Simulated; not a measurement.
All-electron atom: Es I in [Rn] 5f11 7s2. All-electron calculation, scalar-relativistic Kohn-Sham, r2SCAN, spin-polarised, spherical densities, finite nucleus; open shells are filled with parallel spins first (spin-orbit coupling, left out, can overturn this in heavy ions); meta-GGA in the generalised Kohn-Sham scheme; Fermi nuclear charge, rms radius 5.85 fm (estimated from 0.836 A^(1/3) + 0.57 fm). Program: a radial shooting solver on a logarithmic mesh with Libxc functionals.

Unscreened Slater integrals over Kohn-Sham orbitals (hartree). They are taken over the spin-up orbitals. Empty in this configuration: 7p.

integral       value
F0(7s,7s)    0.23070
F0(7s,5f)    0.29558
G3(7s,5f)   0.013741
F0(7s,6p)    0.28795
G1(7s,6p)   0.025242
F0(7s,7p)    0.18718
G1(7s,7p)    0.10371
F0(5f,5f)    0.80587
F2(5f,5f)    0.39412
F4(5f,5f)    0.25583
F6(5f,5f)    0.18736
F0(5f,6p)    0.63050
F2(5f,6p)    0.27250
G2(5f,6p)    0.17752
G4(5f,6p)    0.13026
F0(5f,7p)    0.21279
F2(5f,7p)   0.025750
G2(5f,7p)  0.0062717
G4(5f,7p)  0.0054613
F0(6p,6p)    0.55583
F2(6p,6p)    0.30212
F0(6p,7p)    0.20928
F2(6p,7p)   0.038313
G0(6p,7p)  0.0062029
G2(6p,7p)  0.0082363
F0(7p,7p)    0.16427
F2(7p,7p)   0.089595

Derived for the open shells (J is the average intra-shell exchange parameter used in DFT+U). 5f: F4/F2 = 0.649, F6/F2 = 0.475, J = (286 F2 + 195 F4 + 250 F6)/6435 = 0.03255 hartree.

The run behind this took 0.52 s of wall time on one thread (processor not recorded).
